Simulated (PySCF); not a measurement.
**Relativistic effects on the NMR shieldings of SMILES [Cl][Zr+2]12345678([Cl])(<-[cH]9[cH]->1[cH]->2[cH-]->3[cH]->49)<-[cH]1[cH]->5[cH]->6[cH-]->7[cH]->81, C₁₀H₁₀Cl₂Zr**

Bonds: Zr1-C2, Zr1-C3, Zr1-C4, Zr1-C5, Zr1-C6, Zr1-C12, Zr1-C13, Zr1-C14, Zr1-C15, Zr1-C16, Zr1-Cl22, Zr1-Cl23, C2-C3, C2-C6, C3-C4, C4-C5, C5-C6, C12-C13, C12-C16, C13-C14, C14-C15, C15-C16. C2 carries H7; C3 carries H8; C4 carries H9; C5 carries H10; C6 carries H11; C12 carries H17; C13 carries H18; C14 carries H19; C15 carries H20; C16 carries H21.

Level of theory for the GIAO shieldings: PBE/pcSseg-1 (x2c-TZVPall-2c with s functions decontracted on Zr), gas phase, Gaussian nuclear model, GFN2-xTB geometry (PySCF 2.14.0). The geometry comes from tight binding, so the shape of the complex may be an artefact.

Equivalent atoms are averaged.

Isotropic shieldings, SFX2C-1e:
| atoms | σ (ppm) |
| --- | --- |
| Zr1 | 1901 |
| C2/C3/C4/C5/C6/C12/C13/C14/C15/C16 | 58.1 |
| H7/H8/H9/H10/H11/H17/H18/H19/H20/H21 | 25.05 |

Q: What does spin–orbit coupling add to each value?

A: 
```
                               atoms  place against the nearest atom past Zn  spin change  σ, full (ppm)
                                 Zr1                                  itself         +384           2285
  C2/C3/C4/C5/C6/C12/C13/C14/C15/C16                                  bonded         +0.4           58.5
H7/H8/H9/H10/H11/H17/H18/H19/H20/H21                            2 bonds away        -0.02          25.03
```

Spin change: spin–orbit X2C less spin-free X2C; at a heavy nucleus it also holds the spin-dependent field terms, which shield all compounds of the element alike (a few ppm at F already). Among H and C the largest spin change is at C2/C3/C4/C5/C6/C12/C13/C14/C15/C16 (bonded): shielded by 0.4 ppm, so its chemical shift falls against a spin-free estimate.

Q: How much does spin–orbit coupling lower the total energy, and what happens to the HOMO–LUMO gap?

A: With screened-nuclear spin–orbit coupling the energy falls by 5.2 eV, nearly all of it in the cores of the heavy atoms; the gap stays at 3.13 eV.

Of two timed runs behind this (inputs of 23 atoms), the shorter needed 3.5 min of wall time and the longer 8.2 min, on one thread of Intel Xeon Platinum 8259CL. The hosts were shared with other jobs, which can slow a run.
